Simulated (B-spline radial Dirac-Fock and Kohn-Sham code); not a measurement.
**Form factor and incoherent scattering function of Cf⁷⁸⁺**

System: Cf⁷⁸⁺, configuration [Ar] 3d2.

Method: relativistic Hartree-Fock (Dirac-Fock) wave functions, averaged over the configuration. Computed with a radial atomic solver. f₀ is the Fourier transform of the spherical electron density, S the Waller-Hartree incoherent function, and s = sin θ/λ.

| s (Å⁻¹) | f₀ | S |
| --- | --- | --- |
| 0 | 20.000 | 0.000 |
| 0.05 | 19.996 | 0.004 |
| 0.1 | 19.984 | 0.016 |
| 0.15 | 19.965 | 0.037 |
| 0.2 | 19.938 | 0.065 |
| 0.25 | 19.903 | 0.101 |
| 0.3 | 19.860 | 0.145 |
| 0.35 | 19.810 | 0.197 |
| 0.4 | 19.753 | 0.257 |
| 0.45 | 19.688 | 0.324 |
| 0.5 | 19.616 | 0.398 |
| 0.6 | 19.450 | 0.567 |
| 0.7 | 19.257 | 0.763 |
| 0.8 | 19.038 | 0.983 |
| 0.9 | 18.794 | 1.226 |
| 1 | 18.528 | 1.488 |
| 1.1 | 18.240 | 1.769 |
| 1.2 | 17.933 | 2.065 |
| 1.4 | 17.268 | 2.693 |
| 1.6 | 16.550 | 3.354 |
| 1.8 | 15.793 | 4.033 |
| 2 | 15.015 | 4.714 |
| 2.5 | 13.068 | 6.360 |
| 3 | 11.264 | 7.850 |
| 3.5 | 9.719 | 9.149 |
| 4 | 8.475 | 10.261 |
| 5 | 6.792 | 12.006 |
| 6 | 5.812 | 13.289 |

f₀ starts at the number of electrons, 20, and has fallen to half at s ≈ 3.41 Å⁻¹. The sum of ⟨r²⟩ over the electrons is 0.2118 bohr².
